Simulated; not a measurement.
Compare A (`CCC1=CCCC1`) with its isomer B (`C[C@@]12CCC[C@@H]1C2`).

Gas-phase electronic energies from the program, PBE0-D4/def2-TZVP geometries. CBS: MP2 limit from def2 TZ/QZ plus the TZ coupled-cluster correction, frozen cores. DFT in def2-TZVPP. One conformer a species, not always the lowest.

Question: Which isomer does CCSD(T)/CBS put lower? Give the gap. (Estimate.)

Answer: Computed: A, by 5.5 kcal/mol.

Question: Give E(B) − E(A) in kcal/mol with PBE-D4, CCSD(T)/def2-TZVPP, CCSD(T)/def2-SVP, ωB97M-V, MP2/def2-TZVPP, r2SCAN-D4, BLYP-D4. (Best estimate.)

Answer: the program gave: PBE-D4 4.5, CCSD(T)/def2-TZVPP 5.4, CCSD(T)/def2-SVP 3.5, ωB97M-V 4.1, MP2/def2-TZVPP 2.6, r2SCAN-D4 4.3, BLYP-D4 9.8. None reverses the order clearly.

Largest T1 diagnostic: 0.009.

From BLYP to BHLYP (50 % exact exchange), in def2-TZVPP and without D4, E(B) − E(A) moves by −3.6 kcal/mol. At CCSD(T), def2-SVP lies −2.0 kcal/mol from the extrapolated value and def2-TZVPP −0.2 kcal/mol.

Wall-clock times of runs on species here: CCSD(T)/def2-TZVPP single point (2 runs), 17 to 18 s each. They ran on one NVIDIA H100 GPU, with 2 threads of AMD EPYC 7R13. Shared hosts and GPUs; development build.
